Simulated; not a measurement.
Q: Coulomb parameter of the 5f shell of the mendelevium ion Md2+ in the model configuration [Rn] 5f12 7s1, as a second difference U = [E(n + 0.5) + E(n - 0.5) - 2 E(n)] / (0.5)^2 with all orbitals relaxed. "Bare": the charge of the atom changes with n. "Screened": the 7s shell takes up the change at fixed total charge, which measures U(5f,5f) + U(7s,7s) - 2 U(5f,7s). Calculated with a radial shooting solver on a logarithmic mesh with Libxc functionals: Dirac Kohn-Sham, PBE, spin-unpolarised, spherical densities, finite nucleus; open shells are shared between the two j in proportion to 2j + 1; Fermi nuclear charge, rms radius 5.89 fm (estimated from 0.836 A^(1/3) + 0.57 fm). Estimate both.

A: U(bare) = 15.220 eV, U(screened by 7s) = 4.788 eV.

Run times: 5 timed runs behind this took 0.21 s of wall time each, on one thread (processor not recorded).
